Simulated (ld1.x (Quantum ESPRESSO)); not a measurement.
# P (Z = 15) RRKJ: all-electron and pseudo phase curves

```
Element                 : P
Generator               : ld1.x (Quantum ESPRESSO) 7.5
Type                    : norm-conserving RRKJ (Kleinman–Bylander form)
Functional              : LDA (PZ)
Relativity              : scalar-relativistic
Frozen core             : [Ne]
Valence charge          : 5
Reference configuration : 3s2 3p1 (charge +2)
Partial waves           : 3s (bound): rc 1.35 bohr; 3p (bound): rc 1.15 bohr; 3d channel at -0.15 Ry: rc 1.05 bohr
Local potential         : all-electron potential smoothed inside 1.05 bohr (lloc = -1)
Core correction         : Bessel-smoothed model core, default radius (core density twice the valence density)
rho0                    : 0.001
```

The phase is arctan(r·u′/u) with u = r·R(r), unwrapped; energies in Ry, scanned from -5 to 5 Ry. A pole is an energy at which the radial function vanishes at the test radius. The pseudo phase is shifted by a multiple of π to meet the all-electron one at the reference energy, and phase errors are pseudo minus all-electron; the curves can meet again beyond the range given. Levels narrower than the energy grid can be missing from the lists of poles.

```csv
channel,radius (bohr),reference energy (Ry),"poles, all-electron","poles, pseudo",unbroken range about the reference energy with phases within 0.05 rad,phase error 1 Ry above the reference energy (rad)
s,1.51,-2.50,4.13,-0.27,below -1.3,-0.035
p,1.51,-1.79,4.92,2.78,below -0.1,-0.025
d,1.51,-0.15,4.52,4.54,the whole range,+0.000
```

Phases in the d channel:

```
E (Ry)  all-electron  pseudo
 -5.00         1.228   1.228
 -4.48         1.203   1.203
 -3.96         1.173   1.173
 -3.44         1.134   1.134
 -2.92         1.085   1.085
 -2.40         1.018   1.018
 -1.88         0.922   0.922
 -1.36         0.778   0.778
 -0.84         0.548   0.548
 -0.32         0.179   0.179
  0.20        -0.313  -0.312
  0.72        -0.749  -0.749
  1.24        -1.036  -1.036
  1.76        -1.214  -1.213
  2.28        -1.330  -1.329
  2.80        -1.411  -1.410
  3.32        -1.472  -1.471
  3.84        -1.520  -1.519
  4.36        -1.560  -1.558
  4.88        -1.595  -1.593
```

Time and hardware: the calculation behind this needed 1.5 s of wall time on one thread (processor not recorded).
